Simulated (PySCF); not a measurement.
Species: C6H7OS (doublet state).
Numbering: `[CH:1]#[C:2][C@@H:3]1[CH2:4][S@:5](=[O:6])[C:7]1[CH3:8]` (hydrogens: H9 on C1; H10 on C3; H11, H12 on C4; H13, H14, H15 on C8)

The calculation used PySCF 2.14.0, UKS B3LYP, pcH-1 on C H O S, non-relativistic, mean-field spin-orbit, GIAO. The structure is a single GFN2-xTB conformer in the gas phase; no vibrational or solvent corrections. A GFN2-xTB geometry isn't a minimum of the functional, and hyperfine couplings can be far from their values at a DFT geometry. Stability of the SCF solution: not tested.

Match the computed a_iso(13C) values +132.2, +67.5, +31.5, -28.7, -22.9, +4.2 MHz with the sites C1; C2; C3; C4; C7; C8.

| site | a_iso (MHz) | ρ(0) (bohr⁻³) | position | distance from C7 (Å) | spin population | largest \|T\| (MHz) |
| --- | --- | --- | --- | --- | --- | --- |
| C1 | +4.2 | +0.0038 | 3 bonds from C7 | 3.52 | 0.00 | 1.7 |
| C2 | +67.5 | +0.0601 | 2 bonds from C7 | 2.48 | +0.03 | 5.1 |
| C3 | -28.7 | -0.0256 | 1 bond from C7 | 1.49 | -0.06 | 2.4 |
| C4 | +31.5 | +0.0280 | 2 bonds from C7 | 2.22 | +0.02 | 3.5 |
| C7 | +132.2 | +0.1176 | largest spin population | 0.00 | +0.91 | 148.1 |
| C8 | -22.9 | -0.0204 | 1 bond from C7 | 1.47 | -0.07 | 3.1 |

Match the computed a_iso(1H) values +102.3, +70.6, -4.7, -1.3, +1.1 MHz (means over equivalent nuclei) with the sites H9; H10; H11; H12; H13/H14/H15.

```
       site  a_iso (MHz)  ρ(0) (bohr⁻³)            position  distance from C7 (Å)  bound to  spin population there  largest |T| (MHz)
         H9         +1.1        +0.0003     4 bonds from C7                  4.50        C1                   0.00                1.6
        H10       +102.3        +0.0229  β, 2 bonds from C7                  2.18        C3                  -0.06                7.3
        H11         -4.7        -0.0011  γ, 3 bonds from C7                  2.80        C4                  +0.02                6.0
        H12         -1.3        -0.0003  γ, 3 bonds from C7                  3.12        C4                  +0.02                4.5
H13/H14/H15        +70.6        +0.0158  β, 2 bonds from C7                  2.12        C8                  -0.07                8.5
```

ρ(0) is the spin density at the nucleus and T the dipolar tensor; a_iso includes a spin–orbit part; entries for several nuclei are means. The Mulliken spin populations are largest on C7 (+0.91), C8 (-0.07), C3 (-0.06) and H13 (+0.06). C7 is the only atom above +0.15. The positive populations add up to 1.13 and the negative ones to -0.13, together 2S = 1. The angles at C7 add up to 357.5°, so it is nearly planar.

Means are taken over nuclei equivalent by connectivity, which assumes that they swap fast. The three 1H nuclei of mean +70.6 MHz run from 14.9 to 141.1 MHz in the frozen geometry.

Time and hardware: the PySCF run behind this (15 atoms in its input) took 2.2 min on one thread of Intel Xeon at 2.7 GHz, with a peak memory of 0.97 GiB. The host was shared with other jobs.
